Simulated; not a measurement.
Reactions of BH4PS (`PBS`).

Program: an electronic-structure code. Geometries: PBE0-D4/def2-TZVP. ΔE: electronic, gas phase. CCSD(T)/CBS is the MP2 limit (def2-TZVPP, def2-QZVPP) plus CCSD(T) − MP2 in def2-TZVPP, frozen cores. This one scheme is used for every species, atoms too. Open shells (•) are unrestricted, without spin–orbit coupling. Spin–orbit coupling would lower the free atoms: a little for B, S. One conformer a species, not always the lowest.

**Question.** Order these by ΔE at CCSD(T)/CBS, lowest first. (An estimate is asked.)
A. `PBS` + H₂O → `OBS` + PH₃
B. `PBS` + `F[SiH2][S][AlH2]` → `[AlH2][S]BS` + `F[SiH2]P`
C. `PBS` + `CCO` → `CCOBS` + PH₃
D. `PBS` + `BC[SiH2]CC` → `CC[SiH2]P` + `BCBS`
E. `PBS` + `N=C(O)O` → `OC(O)=NP` + `BS`
F. `PBS` + CH₃SH → `CSBS` + PH₃
G. `PBS` → B• + 4 H• + P• + S•

**Answer.** C (-106.6 kJ/mol), A (-94.4 kJ/mol), F (-60.1 kJ/mol), D (-2.1 kJ/mol), B (+16.4 kJ/mol), E (+34.0 kJ/mol), G (+2123.6 kJ/mol).

Largest T1 diagnostic: 0.016, for `PBS`.

Wall-clock times of runs on species here: PBE0-D4/def2-TZVP vibrational analysis (15 runs), 0.8 s to 5.5 min each. They ran on 2 to 4 threads of various AMD EPYC, Arm Neoverse and Intel Xeon processors (where recorded). Some shared hosts; development build.
